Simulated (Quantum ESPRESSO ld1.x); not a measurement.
The run below uses ld1.x (Quantum ESPRESSO 7.5).

```
 &input
    atom='U',
    iswitch=1,
    rel=1,
    lsd=1,
    dft='SLA-VWN',
    config='[Xe] 4f14 5d4 6s2 6p0 7s0',
    verbosity='high',
    prefix='ld1',
    max_out_wfc=37,
    file_charge='ld1.rho',
 /
```

Command: `OMP_NUM_THREADS=1 ld1.x < ld1.in > ld1.out`

Standard output:

```
     Program LD1 v.7.5 starts

     --------------------------- All-electron run ----------------------------

     scalar relativistic calculation

     atomic number is 92.00
     dft =SLA-VWN   lsd =1 sic =0 latt =0  beta=0.20 tr2=1.0E-14
     Exchange-correlation= SLA-VWN
                           (   1   2   0   0   0   0   0)
     mesh =2141 r(mesh) =  99.30654 a.u. xmin = -8.00 dx = 0.00800
     1 Ry =  13.60569312 eV, c = 137.03599908

     n l     nl                  e(Ry)          e(Ha)          e(eV)
     1 0     1S 1( 1.00)   -8556.027209927   -4278.013604963-116410.6805702
     2 0     2S 1( 1.00)   -1622.929695407    -811.464847703 -22081.0833959
     2 1     2P 1( 3.00)   -1352.729106187    -676.364553094 -18404.8170973
     3 0     3S 1( 1.00)    -430.527636873    -215.263818436  -5857.6269083
     3 1     3P 1( 3.00)    -355.556512243    -177.778256121  -4837.5927935
     4 0     4S 1( 1.00)    -129.936579381     -64.968289690  -1767.8772245
     4 1     4P 1( 3.00)    -105.379697384     -52.689848692  -1433.7638240
     3 2     3D 1( 5.00)    -290.736711837    -145.368355919  -3955.6744808
     5 0     5S 1( 1.00)     -48.846271319     -24.423135659   -664.5873778
     5 1     5P 1( 3.00)     -40.766557994     -20.383278997   -554.6572778
     4 2     4D 1( 5.00)     -80.775355539     -40.387677770  -1099.0046994
     4 3     4F 1( 7.00)     -54.711903601     -27.355951801   -744.3933706
     5 2     5D 1( 4.00)     -32.055457924     -16.027728962   -436.1367234
     6 0     6S 1( 1.00)     -24.597440771     -12.298720385   -334.6652307
     6 1     6P 1( 0.00)     -21.401373212     -10.700686606   -291.1805163
     7 0     7S 1( 0.00)     -14.864837309      -7.432418655   -202.2464148
     1 0     1S 2( 1.00)   -8556.023962297   -4278.011981149-116410.6363840
     2 0     2S 2( 1.00)   -1622.856101653    -811.428050827 -22080.0821019
     2 1     2P 2( 3.00)   -1352.664208883    -676.332104442 -18403.9341245
     3 0     3S 2( 1.00)    -430.486218887    -215.243109444  -5857.0633879
     3 1     3P 2( 3.00)    -355.513053185    -177.756526592  -4837.0015029
     4 0     4S 2( 1.00)    -129.862744342     -64.931372171  -1766.8726476
     4 1     4P 2( 3.00)    -105.304721797     -52.652360899  -1432.7437292
     3 2     3D 2( 5.00)    -290.677353813    -145.338676906  -3954.8668738
     5 0     5S 2( 1.00)     -48.514294848     -24.257147424   -660.0706078
     5 1     5P 2( 3.00)     -40.399921217     -20.199960608   -549.6689303
     4 2     4D 2( 5.00)     -80.688040984     -40.344020492  -1097.8167243
     4 3     4F 2( 7.00)     -54.619241935     -27.309620968   -743.1326444
     5 2     5D 2( 0.00)     -31.683439431     -15.841719715   -431.0751540
     6 0     6S 2( 1.00)     -24.403186098     -12.201593049   -332.0222613
     6 1     6P 2( 0.00)     -21.254766749     -10.627383374   -289.1858338
     7 0     7S 2( 0.00)     -14.800352311      -7.400176156   -201.3690517

     final scf error:  7.8E-16 reached in  24 iterations

     Etot =  -55705.133731 Ry,  -27852.566866 Ha, -757906.954924 eV
     Total magnetization:    4.00 Bohr mag.

     Ekin =   65627.375471 Ry,   32813.687736 Ha,  892905.931127 eV
     Encl = -139084.724448 Ry,  -69542.362224 Ha,-1892344.078934 eV
     Eh   =   18638.276259 Ry,    9319.138129 Ha,  253586.667120 eV
     Exc  =    -886.061013 Ry,    -443.030507 Ha,  -12055.474237 eV

     normalization and overlap integrals

     s(1S/1S) =  1.000000  <r> =   0.0136  <r2> =    0.0003  r(max) =   0.0081
     s(1S/2S) = -0.054188
     s(1S/3S) = -0.023690
     s(1S/4S) = -0.012066
     s(1S/5S) = -0.006267
     s(1S/6S) = -0.003715
     s(1S/7S) = -0.002540
     s(2S/2S) =  1.000000  <r> =   0.0573  <r2> =    0.0039  r(max) =   0.0481
     s(2S/3S) = -0.015609
     s(2S/4S) = -0.007556
     s(2S/5S) = -0.003877
     s(2S/6S) = -0.002290
     s(2S/7S) = -0.001563
     s(2P/2P) =  1.000000  <r> =   0.0534  <r2> =    0.0035  r(max) =   0.0413
     s(2P/3P) = -0.011755
     s(2P/4P) = -0.005429
     s(2P/5P) = -0.002731
     s(2P/6P) = -0.001640
     s(3S/3S) =  1.000000  <r> =   0.1478  <r2> =    0.0250  r(max) =   0.1362
     s(3S/4S) = -0.005616
     s(3S/5S) = -0.002766
     s(3S/6S) = -0.001617
     s(3S/7S) = -0.001099
     s(3P/3P) =  1.000000  <r> =   0.1521  <r2> =    0.0268  r(max) =   0.1395
     s(3P/4P) = -0.004611
     s(3P/5P) = -0.002226
     s(3P/6P) = -0.001322
     s(4S/4S) =  1.000000  <r> =   0.3196  <r2> =    0.1152  r(max) =   0.3031
     s(4S/5S) = -0.002027
     s(4S/6S) = -0.001147
     s(4S/7S) = -0.000771
     s(4P/4P) =  1.000000  <r> =   0.3441  <r2> =    0.1344  r(max) =   0.3257
     s(4P/5P) = -0.001669
     s(4P/6P) = -0.000958
     s(3D/3D) =  1.000000  <r> =   0.1383  <r2> =    0.0223  r(max) =   0.1142
     s(3D/4D) = -0.003397
     s(3D/5D) = -0.001538
     s(5S/5S) =  1.000000  <r> =   0.6474  <r2> =    0.4671  r(max) =   0.6226
     s(5S/6S) = -0.000782
     s(5S/7S) = -0.000506
     s(5P/5P) =  1.000000  <r> =   0.7146  <r2> =    0.5703  r(max) =   0.6854
     s(5P/6P) = -0.000655
     s(4D/4D) =  1.000000  <r> =   0.3563  <r2> =    0.1460  r(max) =   0.3283
     s(4D/5D) = -0.001287
     s(4F/4F) =  1.000000  <r> =   0.3507  <r2> =    0.1435  r(max) =   0.2843
     s(5D/5D) =  1.000000  <r> =   0.7952  <r2> =    0.7104  r(max) =   0.7544
     s(6S/6S) =  1.000000  <r> =   1.1686  <r2> =    1.5135  r(max) =   1.1714
     s(6S/7S) = -0.000377
     s(6P/6P) =  1.000000  <r> =   1.2847  <r2> =    1.8327  r(max) =   1.2894
     s(7S/7S) =  1.000000  <r> =   1.8626  <r2> =    3.8463  r(max) =   1.9391
     s(1S/1S) =  1.000000  <r> =   0.0136  <r2> =    0.0003  r(max) =   0.0081
     s(1S/2S) = -0.054188
     s(1S/3S) = -0.023690
     s(1S/4S) = -0.012064
     s(1S/5S) = -0.006292
     s(1S/6S) = -0.003677
     s(1S/7S) = -0.002530
     s(2S/2S) =  1.000000  <r> =   0.0573  <r2> =    0.0039  r(max) =   0.0481
     s(2S/3S) = -0.015609
     s(2S/4S) = -0.007555
     s(2S/5S) = -0.003893
     s(2S/6S) = -0.002267
     s(2S/7S) = -0.001557
     s(2P/2P) =  1.000000  <r> =   0.0534  <r2> =    0.0035  r(max) =   0.0413
     s(2P/3P) = -0.011756
     s(2P/4P) = -0.005430
     s(2P/5P) = -0.002738
     s(2P/6P) = -0.001624
     s(3S/3S) =  1.000000  <r> =   0.1478  <r2> =    0.0250  r(max) =   0.1362
     s(3S/4S) = -0.005615
     s(3S/5S) = -0.002777
     s(3S/6S) = -0.001600
     s(3S/7S) = -0.001095
     s(3P/3P) =  1.000000  <r> =   0.1521  <r2> =    0.0268  r(max) =   0.1395
     s(3P/4P) = -0.004612
     s(3P/5P) = -0.002231
     s(3P/6P) = -0.001309
     s(4S/4S) =  1.000000  <r> =   0.3196  <r2> =    0.1152  r(max) =   0.3031
     s(4S/5S) = -0.002035
     s(4S/6S) = -0.001135
     s(4S/7S) = -0.000768
     s(4P/4P) =  1.000000  <r> =   0.3440  <r2> =    0.1343  r(max) =   0.3257
     s(4P/5P) = -0.001673
     s(4P/6P) = -0.000949
     s(3D/3D) =  1.000000  <r> =   0.1383  <r2> =    0.0223  r(max) =   0.1142
     s(3D/4D) = -0.003398
     s(3D/5D) = -0.001538
     s(5S/5S) =  1.000000  <r> =   0.6461  <r2> =    0.4654  r(max) =   0.6226
     s(5S/6S) = -0.000778
     s(5S/7S) = -0.000507
     s(5P/5P) =  1.000000  <r> =   0.7139  <r2> =    0.5696  r(max) =   0.6854
     s(5P/6P) = -0.000651
     s(4D/4D) =  1.000000  <r> =   0.3561  <r2> =    0.1457  r(max) =   0.3283
     s(4D/5D) = -0.001287
     s(4F/4F) =  1.000000  <r> =   0.3501  <r2> =    0.1430  r(max) =   0.2843
     s(5D/5D) =  1.000000  <r> =   0.7962  <r2> =    0.7127  r(max) =   0.7544
     s(6S/6S) =  1.000000  <r> =   1.1756  <r2> =    1.5307  r(max) =   1.1714
     s(6S/7S) = -0.000371
     s(6P/6P) =  1.000000  <r> =   1.2925  <r2> =    1.8540  r(max) =   1.2998
     s(7S/7S) =  1.000000  <r> =   1.8692  <r2> =    3.8745  r(max) =   1.9547

     ------------------------ End of All-electron run ------------------------
```

Run on one thread of a shared host, so times are rough (Intel(R) Xeon(R) Processor @ 2.60GHz): 0.89 s of CPU time, 1.5 s wall, 24 iterations on 2141 mesh points.
